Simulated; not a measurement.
Bonds to the group Y in cubic cage (HSiO1.5)7(YSiO1.5). Isolated molecules, 0 K electronic values unless said otherwise. Each species was relaxed from one start; no search for lower structures was made at this level. Strings in code marks are SMILES.

Calculation: PBE-D3(BJ)/def2-SVP. All candidates: neutral, multiplicity 1.

The HOMO comes out as -6.46 eV and the dipole moment comes out as 1.39 D. The LUMO is -1.68 eV.

Which member has these values?
A) cubic cage (HSiO1.5)7(phenylSiO1.5)
B) cubic cage (HSiO1.5)7(methylSiO1.5)
C) cubic cage (HSiO1.5)7(ethylSiO1.5)
D) cubic cage (HSiO1.5)7(trifluoromethylSiO1.5)

A, cubic cage (HSiO1.5)7(phenylSiO1.5). The others give cubic cage (HSiO1.5)7(methylSiO1.5): -7.09 eV, 1.25 D, -0.26 eV; cubic cage (HSiO1.5)7(trifluoromethylSiO1.5): -7.39 eV, 2.35 D, -0.55 eV; cubic cage (HSiO1.5)7(ethylSiO1.5): -7.10 eV, 1.22 D, -0.31 eV
